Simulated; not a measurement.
Reactions of C3H9NSi, SMILES `CC=C[SiH2]N`.

Isolated molecules relaxed with PBE0-D4/def2-TZVP; ΔE leaves out vibrations. CCSD(T)/CBS adds triple-zeta CCSD(T) − MP2 to the extrapolated MP2 energy (def2 sets, frozen cores). This one scheme is used for every species. Double bonds are as drawn, so ΔE can hold a change between cis and trans. DFT in def2-TZVPP. Triplets are unrestricted, without spin–orbit coupling. For As, Se outer-core shells are correlated without core-valence functions, which leaves a few kJ/mol of doubt a bond. Scalar relativity is left out up to krypton. Each species was taken in one conformer, which may not be the lowest.

```csv
reaction,CCSD(T)/CBS(def2) (kJ/mol)
`C/C=C/[SiH2]N` + SiH₄ → `C/C=C/[SiH2][SiH3]` + NH₃,48
`C/C=C/[SiH2]N` → `C=C[SiH2]N` + `[CH2]` (triplet),451
`C/C=C/[SiH2]N` → `C/C(N)=C\[SiH3]`,85
`C/C=C/[SiH2]N` + `O[AsH2]` → `N[SiH2][AsH]O` + propene,-16
`C/C=C/[SiH2]N` + `O=C(O)O` → `COC(=O)O` + `C=C[SiH2]N`,?
`C/C=C/[SiH2]N` → `CC(C)[Si]N`,?
`C/C=C/[SiH2]N` → `C=CCN[SiH3]`,85
`C/C=C/[SiH2]N` + `O=C(S)[SeH]` → `N[SiH2]C(=O)[SeH]` + `C/C=C/S`,26
`C/C=C/[SiH2]N` + `CCl` → `C/C=C/CCl` + `N[SiH3]`,36
`C/C=C/[SiH2]N` + `O[SiH2]C([SiH3])Cl` → `C/C=C\[SiH2]Cl` + `NC([SiH3])[SiH2]O`,?
```

Task: Fill in the missing values. (Best estimate.)

Result: Computed: `C/C=C/[SiH2]N` + `O=C(O)O` → `COC(=O)O` + `C=C[SiH2]N`: +58.7 kJ/mol; `C/C=C/[SiH2]N` → `CC(C)[Si]N`: +40.8 kJ/mol; `C/C=C/[SiH2]N` + `O[SiH2]C([SiH3])Cl` → `C/C=C\[SiH2]Cl` + `NC([SiH3])[SiH2]O`: -13.4 kJ/mol.

Largest T1 diagnostic: 0.015, for `O=C(S)[SeH]`.

Wall times of runs on species here (3 to 15 atoms): PBE0-D4/def2-TZVPP single point (23 runs), 0.45 to 6.5 s each; PBE0-D4/def2-TZVP relaxation (23 runs), 2 to 94 s each; PBE0-D4/def2-TZVP vibrational analysis (19 runs), 1.9 s to 5.3 min each; CCSD(T)/def2-TZVPP single point (23 runs), 1 s to 22 min each. They ran on 2 to 4 threads of various AMD EPYC, Arm Neoverse and Intel Xeon processors (where recorded). Some hosts were shared, so the times are rough. The program was a development build.
